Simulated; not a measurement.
Values are calculated unless marked as measured or tabulated.
Species: Cm2+. Configuration: [Rn] 5f8 (the NIST ground configuration).

Code: a radial shooting solver on a logarithmic mesh with Libxc functionals. Model: Dirac Kohn-Sham, HCTH/407, spin-unpolarised, spherical densities, finite nucleus; open shells fill j = l - 1/2 first; Fermi nuclear charge, rms radius 5.8153 fm.

Energy parts (hartree):
part                       energy
total                 -31354.5947
kinetic                39267.8735
electron-nucleus      -81685.0110
Hartree                11596.8084
exchange-correlation    -534.2655

Orbitals (lengths in bohr, moments of r in powers of bohr):
orbital,occ.,eigenvalue (hartree),<r^4>,small-component weight
1s1/2,2,-4716.428,1.562e-07,1.41e-01
2s1/2,2,-896.3743,0.00002070,3.34e-02
2p1/2,2,-866.9935,0.00001164,3.37e-02
2p3/2,4,-692.8774,0.00002366,2.79e-02
3s1/2,2,-229.8231,0.0007342,1.16e-02
3p1/2,2,-216.1405,0.0006156,1.15e-02
3p3/2,4,-175.5541,0.001031,9.85e-03
3d3/2,4,-153.7420,0.0006443,9.75e-03
3d5/2,6,-145.6961,0.0007449,9.34e-03
4s1/2,2,-60.36556,0.01456,4.27e-03
4p1/2,2,-54.05975,0.01461,4.18e-03
4p3/2,4,-43.23338,0.02321,3.52e-03
4d3/2,4,-33.16576,0.02368,3.31e-03
4d5/2,6,-31.19984,0.02683,3.16e-03
4f5/2,6,-17.92022,0.02645,2.82e-03
4f7/2,8,-17.38835,0.02808,2.76e-03
5s1/2,2,-14.00293,0.2484,1.43e-03
5p1/2,2,-11.46083,0.2916,1.34e-03
5p3/2,4,-8.76213,0.4692,1.10e-03
5d3/2,4,-5.02002,0.7578,8.94e-04
5d5/2,6,-4.61745,0.8738,8.41e-04
6s1/2,2,-2.43456,6.136,3.44e-04
6p1/2,2,-1.69217,9.971,2.74e-04
6p3/2,4,-1.26954,18.85,1.99e-04
5f5/2,6,-0.65066,8.343,4.05e-04
5f7/2,2,-0.60154,9.965,3.83e-04

The highest occupied level is 5f7/2 at -16.369 eV. For comparison, the ionisation energy in NIST's Atomic Spectra Database is 20.1 eV (semi-empirical). In exact Kohn-Sham theory the highest level is minus the ionisation energy, but local and semilocal functionals leave it too shallow, through self-interaction and a potential that decays too fast; potentials with the right tail come closer.

Beside tabulated values, note that spin-unpolarised runs miss the spin-polarisation part of the exchange energy of open shells.

Cost: the calculation behind this needed 0.19 s (wall time) on one thread (processor not recorded).
